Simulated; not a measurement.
Several starts with the same atoms were relaxed. [AlH4]−, drawn as [AlH4-]. Multiplicity 1 throughout.

Atoms are numbered as in this geometry, which each start damages in one way:

```xyz
5

Al     0.0028    -0.0003    -0.0026
H      1.1728    -0.2188     1.1071
H     -1.1762     0.9216     0.6375
H     -0.6193    -1.4431    -0.4275
H      0.6197     0.7406    -1.3145
```
Charge -1, spin multiplicity 1.

Level of theory: frozen-core CCSD(T)/def2-TZVPD, restricted.

```tsv
	start	first stationary point	final structure	point group	ΔE (kcal/mol)
A	bond Al1-H3 stretched by 0.9 A	minimum	same bonds	Td	0.0
B	all coordinates scaled by 1.25	minimum	same bonds	Td	0.0
C	bond Al1-H2 stretched by 0.9 A	minimum	same bonds	Td	0.0
D	all coordinates scaled by 0.88	minimum	same bonds	Td	0.0
```

ΔE is the electronic energy of the final structure above the lowest one found. Bonds are judged by distance (1.2 times the sum of covalent radii, 1.32 for bridging hydrogen, 1.5 where pieces are held stiffly; atoms across a flat four-ring of two O, N, S or halogen bridges, and doubly bridged s-block atoms, are not joined). An optimiser finds the nearest stationary point, so a lower structure may exist.
